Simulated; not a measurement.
Reaction (redistribution): `[NH2][AlH][SiH](F)[SiH3]` + `CS[SiH3]` → `CS[SiH](F)[SiH3]` + `[NH2][AlH][SiH3]`

Computed with an electronic-structure code on PBE0-D4/def2-TZVP structures; ΔE is electronic, products minus reactants. CCSD(T)/CBS is the MP2 limit (def2-TZVPP, def2-QZVPP) plus CCSD(T) − MP2 in def2-TZVPP, frozen cores. DFT in def2-TZVPP. One conformer a species, not always the lowest.

```tsv
level	ΔE (kJ/mol)	difference from CCSD(T)/CBS
PBE-D4	-21.5	-0.6
r2SCAN-D4	-22.0	-1.1
PBE0-D4	-21.0	-0.1
PBE	-20.6	0.3
r2SCAN	-21.8	-0.9
PBE0	-20.3	0.6
HF/def2-TZVPP	-16.5	4.4
MP2/def2-TZVPP	-21.4	-0.5
SCS-MP2/def2-TZVPP	-19.6	1.3
CCSD/def2-TZVPP	-20.6	0.3
CCSD(T)/def2-TZVPP	-21.6	-0.7
MP2/def2-QZVPP	-20.9	0.0
SCS-MP2/def2-QZVPP	-19.2	1.7
HF/CBS(def2)	-16.1	4.8
MP2/CBS(def2)	-20.7	0.2
CCSD/CBS(def2)	-19.9	1.0
CCSD(T)/CBS	-20.9	0
```

Largest T1 diagnostic among the species: 0.013.

In def2-TZVPP, CCSD(T) changes the Hartree–Fock value by −5.1 kJ/mol (the triples alone add −1.0 kJ/mol) and MP2 changes it by −4.9 kJ/mol.

CCSD(T)/CBS has its own doubt, a few kJ/mol and more with outer-core shells, so smaller differences from it don't rank the levels.

Wall-clock times of runs on species here (9 to 12 atoms): PBE-D4/def2-TZVPP single point (4 runs), 1.1 to 3.8 s each; CCSD(T)/def2-TZVPP single point (4 runs), 16 s to 3.9 min each. They ran on 2 to 4 threads of various AMD EPYC, Arm Neoverse and Intel Xeon processors. The hosts were shared, so the times are rough. The program was a development build.
